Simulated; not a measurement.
The numbers below are computed, except where a source is named.
All-electron atom: the curium ion Cm2+ in [Rn] 5f7 6d1 (not the ground configuration).

Code: a radial shooting solver on a logarithmic mesh with Libxc functionals. Model: Dirac Kohn-Sham, LDA (Slater exchange, Perdew-Wang correlation), spin-unpolarised, spherical densities, finite nucleus; open shells fill j = l - 1/2 first; Fermi nuclear charge, rms radius 5.8153 fm.

Energy parts (Ry):
part                        energy
total                  -62646.8076
kinetic                 78451.4149
electron-nucleus      -163215.2865
Hartree                 23121.6710
exchange-correlation    -1004.6071

Orbitals (lengths in bohr, moments of r in powers of bohr; r(max) is where P^2 peaks):
| orbital | occ. | eigenvalue (Ry) | <1/r> | r(max) |
|---|---|---|---|---|
| 1s1/2 | 2 | -9428.576 | 132.3 | 0.007518 |
| 2s1/2 | 2 | -1791.151 | 33.78 | 0.04549 |
| 2p1/2 | 2 | -1732.493 | 33.81 | 0.03202 |
| 2p3/2 | 4 | -1384.542 | 23.94 | 0.04149 |
| 3s1/2 | 2 | -459.2085 | 12.23 | 0.1287 |
| 3p1/2 | 2 | -431.8719 | 12.16 | 0.1187 |
| 3p3/2 | 4 | -350.8186 | 9.542 | 0.1374 |
| 3d3/2 | 4 | -307.1270 | 9.449 | 0.1052 |
| 3d5/2 | 6 | -291.0742 | 8.945 | 0.1101 |
| 4s1/2 | 2 | -120.7222 | 5.254 | 0.2857 |
| 4p1/2 | 2 | -108.1359 | 5.151 | 0.2810 |
| 4p3/2 | 4 | -86.53119 | 4.248 | 0.3169 |
| 4d3/2 | 4 | -66.40818 | 4.074 | 0.3039 |
| 4d5/2 | 6 | -62.49187 | 3.896 | 0.3140 |
| 4f5/2 | 6 | -35.96824 | 3.647 | 0.2640 |
| 4f7/2 | 8 | -34.91061 | 3.580 | 0.2684 |
| 5s1/2 | 2 | -28.28135 | 2.368 | 0.5863 |
| 5p1/2 | 2 | -23.20288 | 2.258 | 0.6001 |
| 5p3/2 | 4 | -17.78923 | 1.916 | 0.6732 |
| 5d3/2 | 4 | -10.31015 | 1.697 | 0.7192 |
| 5d5/2 | 6 | -9.50248 | 1.627 | 0.7427 |
| 6s1/2 | 2 | -5.09773 | 0.9954 | 1.235 |
| 6p1/2 | 2 | -3.59126 | 0.8845 | 1.339 |
| 6p3/2 | 4 | -2.71166 | 0.7389 | 1.544 |
| 5f5/2 | 6 | -1.54337 | 1.105 | 0.9125 |
| 5f7/2 | 1 | -1.44077 | 1.073 | 0.9310 |
| 6d3/2 | 1 | -1.11192 | 0.4981 | 2.089 |
| 6d5/2 | 0 | -1.05189 | 0.4739 | 2.190 |

The highest occupied level is 6d3/2 at -15.128 eV. The electron density at the nucleus is 8.632e+06 e/bohr^3. The density falls to 0.001 e/bohr^3 at r = 3.89 bohr.

The run behind this took 0.21 s of wall time on one thread (processor not recorded).
